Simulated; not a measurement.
All-electron atom: Th X in [Hg] 6p1. Method: scalar-relativistic Kohn-Sham, LB94 model potential, spin-polarised, spherical densities, finite nucleus; open shells are filled with parallel spins first (spin-orbit coupling, left out, can overturn this in heavy ions); Fermi nuclear charge, rms radius 5.7848 fm; computed with a radial shooting solver on a logarithmic mesh with Libxc functionals.

Unscreened Slater integrals over Kohn-Sham orbitals (cm^-1). They are taken over the spin-up orbitals.

integral    value
F0(6p,6p)  121820
F2(6p,6p)   67232
F0(6p,6s)  129260
G1(6p,6s)   83106
F0(6p,5d)  144940
F2(6p,5d)   54059
G1(6p,5d)   17029
G3(6p,5d)   16604
F0(6p,5p)  148830
F2(6p,5p)   47670
G0(6p,5p)  8911.2
G2(6p,5p)   12395
F0(6s,6s)  139250
F0(6s,5d)  161190
G2(6s,5d)   30007
F0(6s,5p)  166300
G1(6s,5p)   16161
F0(5d,5d)  216350
F2(5d,5d)  115230
F4(5d,5d)   78601
F0(5d,5p)  232010
F2(5d,5p)  121480
G1(5d,5p)  151390
G3(5d,5p)   95525
F0(5p,5p)  252800
F2(5p,5p)  136420

Derived for the open shells (J is the average intra-shell exchange parameter used in DFT+U). 6p: J = F2/5 = 13450 cm^-1.

The run behind this took 0.32 s of wall time on one thread (processor not recorded).
